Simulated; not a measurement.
A set of 12 reactions (ligand exchange), with CCSD(T)/CBS values in kJ/mol:

```tsv
reaction	ΔE
`[Cl][SnH2][Br]` + H–F → `[F][SnH2][Br]` + HCl	37.8
`BN[SiH2]C=C` + `N=CO` → `BOC=N` + `C=C[SiH2]N`	30.6
`CB(F)O[SiH3]` + H–F → `FB(F)O[SiH3]` + CH₄	-131.1
`CCB(C)[SiH3]` + `COB(O)F` → `COB(F)O[SiH3]` + `CBCC`	-109.4
`[OH][GaH2]` + `[SiH3]N[SiH3]` → `[SiH3][N]([SiH3])[GaH2]` + H₂O	-2.0
`CNBB(O)S` + `OCF` → `CNBOCF` + `OBS`	-121.0
`CSP` + H₂Te → `P[TeH]` + CH₃SH	-24.5
`CO[Si](Cl)(Cl)[SeH]` + H–F → `CO[Si](F)(Cl)[SeH]` + HCl	-44.0
`C[B]([GaH2])CO` + `B1CN1` → `[GaH2][N]1BC1` + `CBCO`	-63.9
`[OH][Al]([SiH3])[Cl]` + `OBS` → `[SiH3]OBS` + `[OH][AlH][Cl]`	-74.0
`C/N=[C](\C)[GaH2]` + `CNC` → `C[N](C)[GaH2]` + `C/C=N/C`	-91.6
`O[SiH2][SiH2]S` + PH₃ → `O[SiH2][SiH2]P` + H₂S	33.2
```

Program: an electronic-structure code. Geometries: PBE0-D4/def2-TZVP. ΔE: electronic, gas phase. CCSD(T)/CBS adds triple-zeta CCSD(T) − MP2 to the extrapolated MP2 energy (def2 sets, frozen cores). This one scheme is used for every species. Double bonds are as drawn, so ΔE can hold a change between cis and trans. Functionals use def2-TZVPP. B3LYP here is the variant with VWN-RPA as its local correlation; programs differ in this. def2 core potentials past Kr. For Br, Ga, Se, Sn, Te outer-core shells are correlated without core-valence functions, which leaves a few kJ/mol of doubt a bond. Scalar relativity is left out up to krypton. One conformer a species, not always the lowest. Close contacts that the SMILES don't draw, and that count in the energies: O···Ga 2.33 Å in `C[B]([GaH2])CO`.

Question: Give the mean, mean absolute and largest difference (level minus CCSD(T)/CBS, kJ/mol) for: PBE-D4, r2SCAN-D4, PBE0-D4, B3LYP-D4, ωB97M-V, r2SCAN, PBE0, B3LYP, HF/def2-TZVPP, MP2/def2-TZVPP, SCS-MP2/def2-TZVPP, MP2/def2-QZVPP, SCS-MP2/def2-QZVPP, HF/CBS(def2). (Estimate.)

Answer: Computed: 
```csv
level,mean,mean absolute,largest
PBE-D4,7.6,8.9,26.0
r2SCAN-D4,0.6,4.9,11.3
PBE0-D4,5.5,6.0,18.7
B3LYP-D4,-1.2,3.4,9.2
ωB97M-V,0.0,4.2,10.2
r2SCAN,0.3,5.3,13.4
PBE0,4.9,6.0,20.2
B3LYP,-2.4,6.9,23.5
HF/def2-TZVPP,-10.9,16.2,-30.0
MP2/def2-TZVPP,-1.5,3.8,-8.7
SCS-MP2/def2-TZVPP,-3.8,5.6,-12.3
MP2/def2-QZVPP,-1.5,3.9,-8.9
SCS-MP2/def2-QZVPP,-3.7,5.2,-12.5
HF/CBS(def2),-12.3,17.4,-32.6
```

The largest T1 diagnostic in the set is 0.015, for `[OH][GaH2]` (customary mark 0.02).

CCSD(T)/CBS is a level of theory with its own doubt, and the functionals carry their triple-zeta basis error, so these figures describe this set and don't rank the functionals.

Wall-clock times of runs on species here (2 to 16 atoms): PBE-D4/def2-TZVPP single point (44 runs), 0.2 to 7.5 s each on 2 to 4 threads, plus one NVIDIA H100 GPU for 4 of the runs; r2SCAN-D4/def2-TZVPP single point (44 runs), 0.45 to 12 s each on 2 to 4 threads, plus one NVIDIA H100 GPU for 4 of the runs; MP2/def2-QZVPP single point (29 runs), 3.7 to 51 s each on 2 to 4 threads, plus one NVIDIA H100 GPU for 4 of the runs; PBE0-D4/def2-TZVP vibrational analysis (38 runs), 0.8 s to 5.3 min each on 2 to 4 threads, plus one NVIDIA H100 GPU for one of the runs. They ran on various AMD EPYC, Arm Neoverse and Intel Xeon processors (where recorded). Some hosts and some GPUs were shared with other jobs. The program was a development build.
